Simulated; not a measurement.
Consider the ligand exchange at the Si–F bond: `C[Si](C)(F)F` + H₂Se → `C[Si](C)(F)[SeH]` + H–F.

Calculated with an electronic-structure code (gas phase, PBE0-D4/def2-TZVP geometries, no zero-point term in ΔE). CCSD(T)/CBS is the MP2 limit (def2-TZVPP, def2-QZVPP) plus CCSD(T) − MP2 in def2-TZVPP, frozen cores. This one scheme is used for every species. DFT in def2-TZVPP. B3LYP here is the variant with VWN-RPA as its local correlation; programs differ in this. For Se outer-core shells are correlated without core-valence functions, which leaves a few kJ/mol of doubt a bond. Scalar relativity is left out up to krypton. Each species was taken in one conformer, which may not be the lowest.

(1) Is it downhill or uphill in electronic energy at CCSD(T)/CBS, and by how much? (An estimate is asked.)

(2) What do these levels give: BLYP-D4, B3LYP-D4, PBE0, CAM-B3LYP, LC-ωPBE, CCSD/def2-SVP? (An estimate is asked.)

Largest T1 diagnostic among the species: 0.011.

Answers

(1) The calculation gave: Uphill: ΔE = +0.95 eV.

(2) The program gave: BLYP-D4 1.01, B3LYP-D4 1.03, PBE0 0.96, CAM-B3LYP 1.19, LC-ωPBE 1.04, CCSD/def2-SVP 1.09 eV.

From BLYP to BHLYP (50 % exact exchange), in def2-TZVPP and without D4, ΔE moves by +0.04 eV. At CCSD(T), def2-SVP lies +0.11 eV from the extrapolated value and def2-TZVPP +0.06 eV. Leaving LDA and LC-ωPBE aside and taking each functional with its dispersion term where it has one, the values, not all of them listed here, spread over 0.30 eV, from revPBE-D4 to B97M-V.

Wall-clock times of runs on species here (2 to 12 atoms): BLYP-D4/def2-TZVPP single point (4 runs), 0.15 to 1.7 s each on 2 to 4 threads, plus one NVIDIA H100 GPU for one of the runs; PBE0-D4/def2-TZVP vibrational analysis (4 runs), 1.2 s to 2.4 min each on 2 to 4 threads, plus one NVIDIA H100 GPU for one of the runs. They ran on AMD EPYC 7R13 or Arm Neoverse V2 (where recorded). Some hosts and some GPUs were shared, and the program was a development build.
